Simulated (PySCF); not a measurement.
Compound: C₄H₅N₂SSe (doublet state).
Z-matrix (Å and degrees, GFN2-xTB geometry), rows numbered from 1:
```
Se
C   1  1.9652
C   2  1.5190  1  111.11
C   3  1.4870  2  110.50  1   -55.05
N   4  1.3523  3  119.68  2    20.79
C   5  1.2918  4  110.45  3   177.80
S   6  1.7230  5  111.34  4     0.38
N   4  1.3049  3  123.36  2  -160.85
H   2  1.0905  1  107.59  3  -121.87
H   2  1.0906  1  106.76  3   121.03
H   3  1.0921  2  111.28  1  -176.86
H   3  1.0944  2  109.91  1    63.80
H   6  1.0704  5  124.52  4  -179.83
```

As a line formula: `[Se]CCC1=NSC=N1` [radical].

Theory: PySCF 2.14.0, UKS B3LYP, def2-TZVP with uncontracted s and p shells and three added tight s functions on Se, pcH-1 on C H N S, non-relativistic, mean-field spin-orbit, GIAO. One conformer (not necessarily the lowest) at the GFN2-xTB geometry, without solvent, vibrations or thermal averaging. Scalar relativity, which matters for contact couplings of copper and heavier atoms, is left out. A GFN2-xTB geometry isn't a minimum of the functional, and hyperfine couplings can be far from their values at a DFT geometry, by a factor of two or more for some ions and for spin on atoms past the first row.

Output of the driver script. Atoms in this output count from 0.

```
UKS, coarse grid
  cycle   1  E = -3064.63305280  |g| = 1.47e+00
  cycle   2  E = -3064.58038577  |g| = 6.93e-01
  cycle   3  E = -3064.55942378  |g| = 5.99e-01
  cycle   4  E = -3064.70060000  |g| = 1.47e-01
  cycle   5  E = -3064.70857490  |g| = 3.47e-02
  cycle   6  E = -3064.70899913  |g| = 1.97e-02
  cycle   7  E = -3064.70917158  |g| = 6.10e-03
  cycle   8  E = -3064.70918919  |g| = 1.42e-03
  cycle   9  E = -3064.70918756  |g| = 5.51e-04
UKS, final grid
  cycle   1  E = -3064.70922553  |g| = 5.60e-04
  cycle   2  E = -3064.70922557  |g| = 8.27e-04
  cycle   3  E = -3064.70922593  |g| = 2.29e-04
  cycle   4  E = -3064.70922600  |g| = 1.42e-04
  cycle   5  E = -3064.70922612  |g| = 8.93e-05
  cycle   6  E = -3064.70922615  |g| = 2.94e-05
  cycle   7  E = -3064.70922615  |g| = 1.07e-05
E = -3064.70922615 Eh   <S^2> = 0.7530 (exact 0.7500)
g shifts (ppm)      1          2          3
  rmc          -265       -265       -265
  gc            -20         79         62
  oz_so         757      50807     420230
  total         485      50621     420042
hyperfine (MHz)  atom isotope    a_iso     a_fc   dipolar eigenvalues
    0  77Se      40.39      40.39   -403.95   -395.64    799.59
    1   13C      -9.22      -9.22     -1.75     -1.09      2.84
    2   13C       3.42       3.42     -1.37     -0.55      1.92
    3   13C       0.00       0.00     -1.39     -0.05      1.44
    4   14N      68.50      68.50     -5.27     -4.36      9.63
    5   13C      14.53      14.53     -2.12     -1.09      3.22
    6   33S       1.30       1.30     -2.50     -2.17      4.67
    7   14N       2.84       2.84     -0.37     -0.24      0.61
    8    1H       7.19       7.19     -3.48     -1.76      5.24
    9    1H      43.73      43.73     -4.46     -1.99      6.45
   10    1H      -1.80      -1.80     -1.52     -0.91      2.43
   11    1H      -0.38      -0.38     -2.07     -1.56      3.63
   12    1H       3.00       3.00     -2.11     -1.15      3.26
```

The SCF converged. Why should these EPR parameters still be doubted?

The largest g shift is +0.420, past the limit of 0.4 at which the run flags a species with elements past argon. The orbital-Zeeman/spin–orbit term is second order, a sum of spin–orbit matrix elements over excitation energies, so it grows and becomes less reliable as an excited state comes close; a shift this large should be checked with a method that treats spin–orbit coupling variationally or among several states. The contact and dipolar couplings don't rest on that expansion, but they belong to the state that the SCF found, and a close-lying state with the spin in another orbital would have other couplings; no stability test was run. The run left out the spin–orbit part of the hyperfine coupling.

Where is the spin in this solution (atoms counted from 1)?

The largest Mulliken spin populations are on Se1 (+0.91) and N5 (+0.08). No atom but Se1 exceeds +0.15. ⟨S²⟩ = 0.7530 against the exact 0.7500, so spin contamination is small. 

Average a_iso over equivalent nuclei, turn it into first-order splittings with g = 2.0023, and give the multiplets for abundant isotopes (0.05 mT or more).

```tsv
nuclei (from 1)	isotope	I	position	a_iso (MHz)	|a| (mT)	splits into
N5	14N	1	4 bonds from Se1	68.5	2.44	1:1:1 triplet
H9/H10	1H	1/2	2 bonds from Se1	25.5	0.91	1:2:1 triplet
H13	1H	1/2	6 bonds from Se1	3.0	0.11	1:1 doublet
N8	14N	1	4 bonds from Se1	2.8	0.10	1:1:1 triplet
```

Nuclei that the bonding pattern makes equivalent are averaged, as if the motion that swaps them (rotation, inversion, ring flip) were fast. The 1H value of +25.5 MHz is a mean of couplings from 7.2 to 43.7 MHz in this one geometry, not an average over conformers.

The PySCF run behind this (13 atoms in its input) took 3.6 min (wall time) on one thread of Arm Neoverse V1, with a peak memory of 1.4 GiB. The host was shared with other jobs, which can slow a run.
